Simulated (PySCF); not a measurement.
## A survey of $^{29}$Si NMR shifts

- GFN2-xTB geometry
- σ from GIAO-PBE0/pcSseg-1
- run in PySCF
- equivalent nuclei averaged, relativity neglected, single conformer, in vacuum

Shieldings were converted by a linear fit to measured shifts: $^{29}$Si: δ = 279.94 − 0.822σ (rms 8.9 ppm, 72 shifts, 25.8 ppm with the 6 outliers that the fit left out vs TMS, solution or neat liquid). Occasional misses reach two or three times the rms, and more in compound classes unlike the fitted ones.

(1) Give the $^{29}$Si shifts of `O=C(O)C#C[SiH2]N([SiH3])[SiH3]`, `N[SiH2]OC(=O)[SiH3]`, `C/N=C/C1=C[SiH2][C@H]2C[C@@H]1C2`, `CCS[C@@H]1C[Si@@H]1C(C)=O`, `Cl[C@@H]1C=C[SiH2][SiH2]1`, `CN[Si@H]([SiH3])SC`, `O=CO[SiH2]N[SiH3]`, `C=CC[C@@H]1CO[SiH2]S1`, `CC(=S)[C@@H]1C[C@@H]1O[SiH3]`.

(2) Order these by $^{29}$Si shift, lowest first.
A. C=CCC[SiH2][C@@H](F)Cl
B. C=C1[C@@H](CC)CS[Si@H]1O
C. CCS[C@@H]1C[Si@@H]1C(C)=O
D. C=N[SiH2][C@H](C)CC(F)F

Answers

(1) 
```csv
compound,environment,δ (ppm)
[O:1]=[C:2]([OH:3])[C:4]#[C:5][SiH2:6][N:7]([SiH3:8])[SiH3:9],"Si8/9: silicon bonded to N, 3 H (×2)",-43.8
[O:1]=[C:2]([OH:3])[C:4]#[C:5][SiH2:6][N:7]([SiH3:8])[SiH3:9],"Si6: silicon bonded to C, N, 2 H",-48.6
[NH2:1][SiH2:2][O:3][C:4](=[O:5])[SiH3:6],"Si2: silicon bonded to N, O, 2 H",-28.5
[NH2:1][SiH2:2][O:3][C:4](=[O:5])[SiH3:6],"Si6: silicon bonded to C, 3 H",-77.2
C/N=C/C1=C[SiH2][C@H]2C[C@@H]1C2,"silicon bonded to 2 C, 2 H, in a 6-membered ring",-43.8
CCS[C@@H]1C[Si@@H]1C(C)=O,"silicon bonded to 3 C, H, in a 3-membered ring",-120.2
[Cl:1][C@@H:2]1[CH:3]=[CH:4][SiH2:5][SiH2:6]1,"Si6: silicon bonded to C, Si, 2 H, in a 5-membered ring",-55.0
[Cl:1][C@@H:2]1[CH:3]=[CH:4][SiH2:5][SiH2:6]1,"Si5: silicon bonded to C, Si, 2 H, in a 5-membered ring",-67.5
[CH3:1][NH:2][Si@H:3]([SiH3:4])[S:5][CH3:6],"Si3: silicon bonded to N, S, Si, H",-15.4
[CH3:1][NH:2][Si@H:3]([SiH3:4])[S:5][CH3:6],"Si4: silicon bonded to Si, 3 H",-105.9
[O:1]=[CH:2][O:3][SiH2:4][NH:5][SiH3:6],"Si4: silicon bonded to N, O, 2 H",-25.3
[O:1]=[CH:2][O:3][SiH2:4][NH:5][SiH3:6],"Si6: silicon bonded to N, 3 H",-56.5
C=CC[C@@H]1CO[SiH2]S1,"silicon bonded to O, S, 2 H, in a 5-membered ring",-2.3
CC(=S)[C@@H]1C[C@@H]1O[SiH3],"silicon bonded to O, 3 H",-35.3
```

(2) C (-120.5 ppm, silicon bonded to 3 C, H, in a 3-membered ring), A (-41.8 ppm, silicon bonded to 2 C, 2 H), D (-30.4 ppm, silicon bonded to C, N, 2 H), B (-8.0 ppm, silicon bonded to C, O, S, H, in a 5-membered ring).

Cost: 13 timed runs behind this (PBE0/pcSseg-1 NMR shielding; inputs of 13 to 23 atoms) needed 22 s to 2.7 min of wall time each (median 61 s), on one thread of various Arm Neoverse and Intel Xeon processors. The hosts were shared, so the times are rough.
